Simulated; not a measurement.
Reactions of `CSBO[SiH3]`.

Program: an electronic-structure code. Geometries: PBE0-D4/def2-TZVP. ΔE: electronic, gas phase. CCSD(T)/CBS adds triple-zeta CCSD(T) − MP2 to the extrapolated MP2 energy (def2 sets, frozen cores). This one scheme is used for every species. DFT in def2-TZVPP. Triplets are unrestricted, without spin–orbit coupling. For Se outer-core shells are correlated without core-valence functions, which leaves a few kJ/mol of doubt a bond. Scalar relativity is left out up to krypton. One conformer a species, not always the lowest.

```tsv
reaction	PBE0-D4 (kJ/mol)	CCSD(T)/CBS(def2) (kJ/mol)
`CSBO[SiH3]` → `[CH2]` (triplet) + `[SiH3]OBS`	427	428
`CSBO[SiH3]` + H₂S → `CSBS` + silanol	37	43
`CSBO[SiH3]` + `CB(C)[SiH3]` → `CSB[SiH3]` + `CB(C)O[SiH3]`	-36	-37
`CSBO[SiH3]` → `O[SiH2]CBS`	42	46
`CSBO[SiH3]` + `N=C[SeH]` → `[SiH3]/N=C\[SeH]` + `CSBO`	36	44
```

Largest T1 diagnostic: 0.015, for `CSB[SiH3]`.

Wall times of runs on species here: PBE0-D4/def2-TZVP vibrational analysis (11 runs), 1.9 s to 5.7 min each. They ran on 2 to 4 threads of various AMD EPYC, Arm Neoverse and Intel Xeon processors (where recorded). Some shared hosts; development build.
